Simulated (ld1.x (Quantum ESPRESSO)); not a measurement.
Values are calculated unless marked as measured or tabulated.
## Pseudopotentials across the periodic table

Generated with ld1.x 7.5 (TM, RRKJ, ultrasoft, PAW), atompaw 4.2 or ONCVPSP 4.0.1. The cutoff is in Ry: for ld1.x and atompaw files where the sum of valence levels is converged to 10 mRy in a Bessel basis, for ONCV files where the hardest occupied wave has 1 mHa per electron of residual kinetic energy. The error is the largest all-electron minus pseudo excitation energy over each file’s own test configurations (ionisations up to +4, promotions, holes and added fractions of an electron), all of which were solved. The labels leave out finer settings (local radius, basis sizes, second energies), which also bear on the numbers. Spin-polarised tests are not counted. The rows are a selection from randomly drawn settings: files with unsolved tests, undetermined cutoffs or missed reference levels are left out.

A true bound ghost makes a file unfit for plane-wave use even where its test errors are small: the radial tests pick states by their node count and pass the ghost by.

| element | potential | cutoff (Ry) | largest error (meV) | bound ghosts |
| --- | --- | --- | --- | --- |
| Sb | PAW, BP86, scalar-relativistic, rc 2.15/1.40/1.65 (spd), local smoothed, core correction yes, reference 4p6 4d10 5s1.75 5p3.25 | 70 | +14 | none |
| Xe | TM semilocal, PBEsol, scalar-relativistic, rc 1.30/2.05/1.00 (spd), local d, core correction yes, reference 4d10 5s2 5p6 | 140 | -133 | none |
| Os | TM semilocal, revPBE, scalar-relativistic, rc 1.90/3.25/1.85 (spd), local d, core correction yes, reference 5d6 6s1 6p0 | 35 | -488 | none |
| Pb | RRKJ, LDA (PZ), scalar-relativistic, rc 1.95/1.95/1.65 (spd), local s, core correction no, reference 6s2 6p2 | 30 | +256 | d |
| Np | TM semilocal, PBE, scalar-relativistic, rc 3.15/2.05/3.30/1.15 (spdf), local f, core correction no, reference 5f4 6p6 6d1.5 7s1.5 7p0 | 140 | -62 | none |

Task: Fill in the row for Hf: TM semilocal, PBE, scalar-relativistic, rc 2.30/3.20/2.85 (spd), local d, core correction yes, reference 5d2 6s2 6p0.

Result: cutoff 18 Ry, largest error -270 meV, bound ghosts: none.

Task: Fill in the row for Te: ultrasoft, Wu–Cohen, scalar-relativistic, rc 1.90/1.95/1.10 (spd), local smoothed, core correction no, reference 4d10 5s1.75 5p4.25.

Result: cutoff 140 Ry, largest error -34 meV, bound ghosts: s, p.

Cost: 7 timed runs behind this needed 1.5 to 4.8 s of wall time each (median 1.8 s), on one thread (processor not recorded).
